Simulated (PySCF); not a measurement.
The 10-electron isoelectronic series, non-relativistic

All values are computed (PySCF 2.14, energy differences of UHF-based or UKS calculations, no spin-orbit coupling). Each ion has its own even-tempered basis scaled to its charge (18s11p6d5f5g for the first); frozen: nothing. Ionisation energies in eV, correlation energies of the ion in mhartree.

```
     ion  configuration      UHF      LDA      PBE     PBE0   r2SCAN  MP2 (all electrons)  E_corr MP2  NIST (with spin-orbit, Breit and QED)
 Ti(12+)      [Ne] (1S)   786.70   787.75   787.20   787.53   788.26               788.35      -377.1                                 787.67
 Co(17+)      [Ne] (1S)   1396.9   1397.3   1396.8   1397.3   1398.4               1398.5      -381.9                           1397.2 ± 0.5
 Ge(22+)      [Ne] (1S)   2177.3   2177.0   2176.7   2177.3   2178.7               2178.9      -384.6                           2178.2 ± 0.4
 Sr(28+)      [Ne] (1S)   3338.4   3337.3   3337.2   3338.0   3339.7               3340.1      -386.9                       3344.7 ± 1.9 (s)
 Ru(34+)      [Ne] (1S)   4744.5   4742.5   4742.6   4743.6   4745.7               4746.2      -389.1                           4758 ± 3 (s)
 Sn(40+)      [Ne] (1S)   6395.6   6392.7   6393.0   6394.1   6396.7               6397.2      -390.9                           6421 ± 3 (s)
 Ba(46+)      [Ne] (1S)   8291.6   8287.7   8288.3   8289.6   8292.6               8293.2      -392.2                           8326 ± 4 (t)
 Sm(52+)      [Ne] (1S)  10432.5  10427.7  10428.6  10430.1  10433.4              10434.2      -392.7                          10494 ± 4 (t)
 Er(58+)      [Ne] (1S)  12818.3  12812.6  12813.8  12815.4  12819.2              12820.0      -393.8                          12918 ± 6 (t)
  W(64+)      [Ne] (1S)  15449.1  15442.4  15443.9  15445.7  15449.8              15450.8      -394.0                         15566 ± 11 (s)
 Rn(76+)      [Ne] (1S)  21445.4  21436.8  21438.8  21440.9  21445.8              21447.0      -395.2                        21770 ± 110 (t)
  U(82+)      [Ne] (1S)  24810.8  24801.3  24803.6  24805.9  24811.2              24812.5      -395.4                        25260 ± 170 (t)
 Cf(88+)      [Ne] (1S)  28421.2  28410.7  28413.3  28415.8  28421.5              28422.9      -395.8                        29000 ± 300 (t)
 Rf(94+)      [Ne] (1S)  32276.5  32265.1  32267.9  32270.6  32276.7              32278.2      -396.2                        33100 ± 400 (t)
Ds(100+)      [Ne] (1S)  36376.8  36364.3  36367.5  36370.3  36376.8              36378.4      -396.8                        37400 ± 500 (t)
```

Task: Interpolate the row of Hg(70+).

Result: configuration [Ne] (1S); UHF 18324.8; LDA 18317.2; PBE 18318.9; PBE0 18320.8; r2SCAN 18325.4; MP2 (all electrons) 18326.4; E_corr MP2 -394.5; NIST (with spin-orbit, Breit and QED) 18550 ± 60 (t).

Each ion has its own basis, so a series isn't perfectly smooth.

NIST values marked (s) are semi-empirical, (t) theoretical. Open shells are high-spin determinants of the terms that Hund's rules give.

All relativistic terms are absent from the calculated values; where these lie close to NIST, scalar and spin-orbit shifts of opposite sign can cancel.
